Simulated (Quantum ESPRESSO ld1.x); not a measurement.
Results of a calculation; reference values are marked as such.
Pa+, 90 electrons, occupied as [Rn] 5f2 7s2. Code: ld1.x of Quantum ESPRESSO 7.5. Model: non-relativistic Kohn-Sham, LDA (Slater exchange, VWN5 correlation), spin-polarised, spherical densities, point nucleus; open shells are filled with parallel spins first; relativity is left out, which matters for an element this heavy.

Unscreened Slater integrals over Kohn-Sham orbitals (hartree). They are taken over the spin-up orbitals.

integral,value
"F0(7s,7s)",0.21752
"F0(7s,5f)",0.27572
"G3(7s,5f)",0.014340
"F0(7s,6p)",0.26609
"G1(7s,6p)",0.020248
"F0(7s,6s)",0.26961
"G0(7s,6s)",0.012040
"F0(5f,5f)",0.67544
"F2(5f,5f)",0.33619
"F4(5f,5f)",0.21886
"F6(5f,5f)",0.16033
"F0(5f,6p)",0.53327
"F2(5f,6p)",0.23473
"G2(5f,6p)",0.15045
"G4(5f,6p)",0.11221
"F0(5f,6s)",0.57652
"G3(5f,6s)",0.15827
"F0(6p,6p)",0.47114
"F2(6p,6p)",0.25824
"F0(6p,6s)",0.49619
"G1(6p,6s)",0.34038
"F0(6s,6s)",0.52707

Derived for the open shells (J is the average intra-shell exchange parameter used in DFT+U). 5f: F4/F2 = 0.651, F6/F2 = 0.477, J = (286 F2 + 195 F4 + 250 F6)/6435 = 0.02780 hartree.

The run behind this needed 1.7 s of wall time on one thread (processor not recorded).
